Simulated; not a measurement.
A series at B: from trimethyl borate, ligands are replaced one by one, each step taking up H–F and setting free CH₃OH; n counts the steps. PBE0-D4/def2-TZVP geometries. Each molecule was computed in one conformer, which needn't be the lowest.

CBS adds triple-zeta CCSD(T) − MP2 to the MP2 limit, frozen cores; atoms without spin–orbit coupling. 

| n | molecule | atomization energy, CCSD(T)/CBS (kJ/mol) |
| --- | --- | --- |
| 0 | `COB(OC)OC` | 6601.3 |
| 1 | `COB(F)OC` | 5057.2 |
| 2 | `COB(F)F` | ? |
| 3 | `FB(F)F` | 1960.8 |

By hand: fit a straight line y = ȳ + b (n − n̄) to the 3 given rows and predict n = 2.

n̄ = 1.333, ȳ = 4539.77; Σ(n − n̄)(y − ȳ) = -7219.47, Σ(n − n̄)² = 4.667, so b = -1546.92 kJ/mol a step. Prediction: 4539.77 + (-1546.92) × (0.667) = 3508.0 kJ/mol.

By hand: compare with the computed value, 3511.8 kJ/mol, and give the steps along the whole series.

The line misses by 3.8 kJ/mol (computed minus predicted). Steps: -1544.1, -1545.4, -1551.0 kJ/mol.

The steps differ by at most 6.9 kJ/mol, 0.4 % of a mean step, so the ligands' effects nearly add and a line is close. The miss is 0.1 % of the series' range. The energies themselves are unsure by some kJ/mol a bond, though much of that is common to the series.

Wall times of runs on species here: PBE0-D4/def2-TZVP vibrational analysis (4 runs), 5.5 s to 3.6 min each. They ran on 2 to 4 threads of AMD EPYC 7R13 or Intel Xeon 6975P-C (where recorded), plus one NVIDIA H100 GPU for one of the runs. Some shared hosts and GPUs; development build.
